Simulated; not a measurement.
Ac IV, 86 electrons, occupied as [Rn] (the NIST ground configuration).

Calculated with a radial shooting solver on a logarithmic mesh with Libxc functionals: Dirac Kohn-Sham, PBE, spin-unpolarised, spherical densities, finite nucleus; Fermi nuclear charge, rms radius 5.6697 fm.

Energy parts (hartree):
| part | energy |
|---|---|
| total | -25772.1945 |
| kinetic | 31000.5765 |
| electron-nucleus | -65939.5213 |
| Hartree | 9616.5255 |
| exchange-correlation | -449.7752 |

Orbitals (lengths in bohr, moments of r in powers of bohr):
orbital,occ.,eigenvalue (hartree),<r>,<r^2>
1s1/2,2,-3924.054,0.01434,0.0002874
2s1/2,2,-724.3656,0.05946,0.004257
2p1/2,2,-698.3163,0.04833,0.002951
2p3/2,4,-578.9007,0.05815,0.004120
3s1/2,2,-181.2051,0.1547,0.02752
3p1/2,2,-169.2475,0.1455,0.02479
3p3/2,4,-141.9814,0.1632,0.03097
3d3/2,4,-122.6020,0.1410,0.02335
3d5/2,6,-116.9757,0.1463,0.02500
4s1/2,2,-45.61692,0.3376,0.1288
4p1/2,2,-40.26174,0.3365,0.1290
4p3/2,4,-33.27754,0.3724,0.1575
4d3/2,4,-24.62437,0.3710,0.1587
4d5/2,6,-23.32926,0.3819,0.1680
4f5/2,6,-11.99126,0.3761,0.1665
4f7/2,8,-11.66507,0.3816,0.1714
5s1/2,2,-10.40515,0.7151,0.5717
5p1/2,2,-8.38631,0.7479,0.6283
5p3/2,4,-6.81960,0.8278,0.7693
5d3/2,4,-3.86651,0.9442,1.014
5d5/2,6,-3.63938,0.9737,1.078
6s1/2,2,-2.27167,1.592,2.826
6p1/2,2,-1.70402,1.778,3.536
6p3/2,4,-1.44546,1.984,4.401

The highest occupied level is 6p3/2 at -39.333 eV. The density falls to 0.001 e/bohr^3 at r = 3.70 bohr. Summed over all electrons, <r^2> = 52.00 bohr^2, which gives a Langevin (diamagnetic) susceptibility term of -41.2 x 10^-6 cm^3/mol.

Run time: the calculation behind this took 0.22 s of wall time on one thread (processor not recorded).
